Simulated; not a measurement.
`N[BH][SnH]([F])[Cl]`. Charge 0, multiplicity 1. Sn takes the def2 core potential.

```xyz
9

N     1.4776   -0.6736   -0.3213
B     0.9550    0.4828    0.2071
Sn   -1.2788    0.3715    0.3973
F    -1.4986   -1.4446   -0.2649
Cl   -2.3602    1.6786   -1.2042
H     2.4612   -0.8023   -0.5024
H     0.9028   -1.4640   -0.5779
H     1.6325    1.4169    0.5023
H    -2.2915    0.4345    1.7640
```

(1) What are the harmonic wavenumbers in cm⁻¹ at PBE0-D4/def2-TZVP (finite differences of forces, unscaled)? (Best estimate.)

(2) Is this a minimum?

(3) Give the ideal-gas thermochemistry at 298.15 K and 1 bar (rigid rotor, harmonic oscillator; point group C1, symmetry number 1).

(4) And at 400, 500, 600, 800 and 1000 K?

## Answers

(1) Computed: 62, 95, 131, 167, 266, 368, 493, 518, 568, 588, 597, 723, 873, 915, 1133, 1370, 1642, 1956, 2663, 3566, 3665.

(2) Yes, all 21 modes are real.

(3) Zero-point energy 133.7 kJ/mol; H(298) − E = 156.4 kJ/mol; entropy 375.1 J/(mol·K), of which translation 175.1, rotation 118.7, vibration 81.4; G(298) − E = 44.5 kJ/mol. Modes under 100 cm⁻¹ are hindered rotations or soft bends, so the harmonic entropy is rough.

(4) 
| T (K) | H − E (kJ/mol) | S (J/mol/K) | G − E (kJ/mol) |
| --- | --- | --- | --- |
| 400 | 168.7 | 410.6 | 4.5 |
| 500 | 182.2 | 440.6 | -38.1 |
| 600 | 196.7 | 467.0 | -83.5 |
| 800 | 228.0 | 512.0 | -181.6 |
| 1000 | 261.5 | 549.4 | -287.8 |

Wall times of runs on this molecule (9 atoms): PBE0-D4/def2-TZVP relaxation, 39 s; PBE0-D4/def2-TZVP vibrational analysis, 2.3 min. They ran on 4 threads (processor not recorded). The program was a development build.
